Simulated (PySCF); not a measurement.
## Db⁶¹⁺: ionisation energy

Db⁶¹⁺ [Kr] 4d8 (3F) → Db⁶²⁺ [Kr] 4d7 (4F), as a difference of total energies. Computed with PySCF 2.14 in an uncontracted even-tempered set (18 s from 9.8 bohr⁻², ratio 2.5; 14 p from 13 bohr⁻², ratio 2.5; 8 d from 13 bohr⁻², ratio 2.5; 4 f from 58 bohr⁻², ratio 2.7; 3 g from 87 bohr⁻², ratio 2.7), with the spin-free X2C one-electron Hamiltonian (Gaussian nucleus). The calculations carry no spin-orbit coupling.

```json
{"method": "UHF", "ionisation energy (eV)": "4189.9"}
{"method": "M06", "ionisation energy (eV)": "4193.0"}
{"method": "BLYP", "ionisation energy (eV)": "4191.5"}
```

Spin-orbit coupling is strong in these open shells (close to jj coupling). The scalar numbers leave it out and a first-order estimate fails, so it can dominate the gap to the real levels.

Breit and QED terms and the two-electron picture change are absent.

For comparison: 4145 ± 12 eV (theoretical estimate listed by NIST; NIST Atomic Spectra Database, ionization energies).
